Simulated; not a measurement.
Kinetic energies: the exact non-interacting value of the Kohn-Sham orbitals and orbital-free approximations, as 100 (|E| - |E exact|)/|E exact|, negative where the magnitude is too small. Species: He [He]; K+ [Ar]; Te+ [Kr] 4d10 5s2 5p3; Ra2+ [Rn]; In3+ [Kr] 4d10. Method: non-relativistic Kohn-Sham, exchange-only B88, spin-polarised, spherical densities, point nucleus; computed with a radial shooting solver on a logarithmic mesh with Libxc functionals. Every spin shell is full or empty, so the densities are truly spherical. Functionals are evaluated on that one density, not self-consistently.

functional,He,K+,Te+,Ra2+,In3+
exact (hartree),2.86338,598.995,6611.49,23093.9,5738.40
Thomas-Fermi,-11.44,-6.99,-5.23,-4.46,-5.32
von Weizsacker,0.00,-42.48,-58.98,-65.72,-58.15
TF + vW/5,+8.56,+4.51,+2.97,+2.39,+3.05
LC94,-0.63,+0.13,+0.07,+0.04,+0.07
revAPBEK,+0.20,+0.57,+0.29,+0.19,+0.31
Perdew 92,-0.31,-0.59,-0.67,-0.64,-0.66
Pearson,-5.09,-1.41,-0.91,-0.79,-0.92
DePristo-Kress,-0.61,+0.06,-0.10,-0.19,-0.09
Ernzerhof,+2.86,-0.05,-0.40,-0.45,-0.39

Timing: 5 timed runs behind this took 0.07 to 0.32 s of wall time each (median 0.21 s), on one thread (processor not recorded).
